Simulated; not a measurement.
Vertical singlet–triplet gap (eV) of eight silicon and germanium compounds: PBE beside PBE0, computed with an electronic-structure code for isolated molecules in the bases named; differences from unrounded values. The eight are the first of their class met in an unordered collection, after screening for sound electronic states; none was chosen by its value. Functionals give these values as differences of separate SCF runs (ΔSCF), EOM-CCSD as a root; each molecule has one DFT geometry for both levels.

```
molecule                                              basis  PBE0   PBE  difference
------------------------------------------------  ---------  ----  ----  ----------
CH7BOSi, SMILES CBO[SiH3]                         def2-SVPD  5.72  5.38       -0.34
C2H7FOSi2, SMILES C(=C)[Si@H](F)[SiH2]O           def2-SVPD  4.03   ___         ___
C4H10OSi, SMILES C=C[C@H]([SiH3])CO               def2-SVPD  4.10  4.19        0.09
C2H10N2Si2, SMILES [SiH2](/C(C)=N/[SiH3])N        def2-SVPD  3.06  3.04       -0.01
C4H9ClSi, SMILES [SiH3]C[C@@H]1C[C@@H]1Cl         def2-SVPD  6.10  5.68       -0.41
CH₁₁NSi₄, SMILES [SiH3]/N=C\[SiH]([SiH3])[SiH3]   def2-SVPD  2.45   ___         ___
Si(CCH)(OH)3 (C₂H₄O₃Si), SMILES C([Si](O)(O)O)#C  def2-SVPD  4.95   ___         ___
Si(F)(Cl)(Me)2 (C₂H₆ClFSi), SMILES C[Si](Cl)(C)F  def2-SVPD  7.88  7.21       -0.67
```

Question: What belongs in the gaps? (An estimate is asked for; the answer gives what the named calculation found.)

Answer: 
- Si(CCH)(OH)3 (C₂H₄O₃Si), SMILES C([Si](O)(O)O)#C, PBE: 5.05
- Si(CCH)(OH)3 (C₂H₄O₃Si), SMILES C([Si](O)(O)O)#C, difference: 0.10
- C2H7FOSi2, SMILES C(=C)[Si@H](F)[SiH2]O, PBE: 4.07
- C2H7FOSi2, SMILES C(=C)[Si@H](F)[SiH2]O, difference: 0.03
- CH₁₁NSi₄, SMILES [SiH3]/N=C\[SiH]([SiH3])[SiH3], PBE: 2.43
- CH₁₁NSi₄, SMILES [SiH3]/N=C\[SiH]([SiH3])[SiH3], difference: -0.02

PBE lies below PBE0 in 5 and above it in 3 of the eight; the mean signed difference is -0.15 and the largest -0.67 eV.
